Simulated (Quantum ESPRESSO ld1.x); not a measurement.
Mo, configuration [Kr] 4d5 5s1.

Calculated with ld1.x of Quantum ESPRESSO 7.5: Dirac Kohn-Sham, revPBE, spin-unpolarised, spherical densities, point nucleus; open shells fill j = l - 1/2 first.

Energy parts (hartree):
| part | energy |
|---|---|
| total | -4049.42 |
| kinetic | 4199.02 |
| electron-nucleus | -9783.99 |
| Hartree | 1659.46 |
| exchange-correlation | -123.90 |

Orbitals (lengths in bohr, moments of r in powers of bohr; <r^-3> diverges for s and p1/2):
[
 {"orbital": "1s1/2", "occ.": "2", "eigenvalue (hartree)": "-728.147", "<r^-3>": "-", "<r^4>": "7.206e-06"},
 {"orbital": "2s1/2", "occ.": "2", "eigenvalue (hartree)": "-102.812", "<r^-3>": "-", "<r^4>": "0.001333"},
 {"orbital": "2p1/2", "occ.": "2", "eigenvalue (hartree)": "-94.5673", "<r^-3>": "-", "<r^4>": "0.0008861"},
 {"orbital": "2p3/2", "occ.": "4", "eigenvalue (hartree)": "-90.6517", "<r^-3>": "2396", "<r^4>": "0.0009921"},
 {"orbital": "3s1/2", "occ.": "2", "eigenvalue (hartree)": "-17.4975", "<r^-3>": "-", "<r^4>": "0.06871"},
 {"orbital": "3p1/2", "occ.": "2", "eigenvalue (hartree)": "-14.3616", "<r^-3>": "-", "<r^4>": "0.07125"},
 {"orbital": "3p3/2", "occ.": "4", "eigenvalue (hartree)": "-13.7170", "<r^-3>": "399.9", "<r^4>": "0.07829"},
 {"orbital": "3d3/2", "occ.": "4", "eigenvalue (hartree)": "-8.17941", "<r^-3>": "58.33", "<r^4>": "0.08198"},
 {"orbital": "3d5/2", "occ.": "6", "eigenvalue (hartree)": "-8.05735", "<r^-3>": "55.61", "<r^4>": "0.08453"},
 {"orbital": "4s1/2", "occ.": "2", "eigenvalue (hartree)": "-2.35727", "<r^-3>": "-", "<r^4>": "2.956"},
 {"orbital": "4p1/2", "occ.": "2", "eigenvalue (hartree)": "-1.47028", "<r^-3>": "-", "<r^4>": "4.659"},
 {"orbital": "4p3/2", "occ.": "4", "eigenvalue (hartree)": "-1.37948", "<r^-3>": "56.36", "<r^4>": "5.173"},
 {"orbital": "4d3/2", "occ.": "4", "eigenvalue (hartree)": "-0.13807", "<r^-3>": "3.700", "<r^4>": "61.61"},
 {"orbital": "4d5/2", "occ.": "1", "eigenvalue (hartree)": "-0.13062", "<r^-3>": "3.470", "<r^4>": "66.84"},
 {"orbital": "5s1/2", "occ.": "1", "eigenvalue (hartree)": "-0.14630", "<r^-3>": "-", "<r^4>": "390.7"}
]

The highest occupied level is 4d5/2 at -3.554 eV. For comparison, the ionisation energy in NIST's Atomic Spectra Database is 7.092 eV (measured). In exact Kohn-Sham theory the highest level is minus the ionisation energy, but local and semilocal functionals leave it too shallow, through self-interaction and a potential that decays too fast; potentials with the right tail come closer.

Beside tabulated values, note that spin-unpolarised runs miss the spin-polarisation part of the exchange energy of open shells.

Timing: the run behind this needed 0.73 s (wall time) on one thread (processor not recorded).
